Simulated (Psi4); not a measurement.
C3H7, charge -1, singlet, at a GFN2-xTB geometry (a gas-phase anion, which may not be bound at this level).

Here is a job for Psi4.
```
memory 2 GB

molecule mol {
-1 1
C     0.001860    0.104490    0.566404
C    -0.001727    1.417715   -0.192030
C     0.000064   -1.228257   -0.251914
H    -0.880850    0.061189    1.229917
H     0.889157    0.062525    1.223858
H     0.002932   -2.122887    0.388569
H     0.885480    1.388919   -0.898346
H    -0.893705    1.387576   -0.892255
H    -0.884828   -1.271172   -0.890228
H     0.880630   -1.269840   -0.896272
}

set {
  basis sto-3g
  reference rhf
}

energy('ccsd(t)')
print_variables()
```

### Question
What does this run give for the MP2 correlation energy, number of basis functions, coupled-cluster correlation energy (without the perturbative part), total energy?

### Answer

The MP2 correlation energy is -0.1472 Eh and the number of basis functions is 22. The coupled-cluster correlation energy (without the perturbative part) is -0.1980 Eh and the total energy is -116.2087 Eh.

A gas-phase anion may not be bound at this level; its values then depend on the basis.
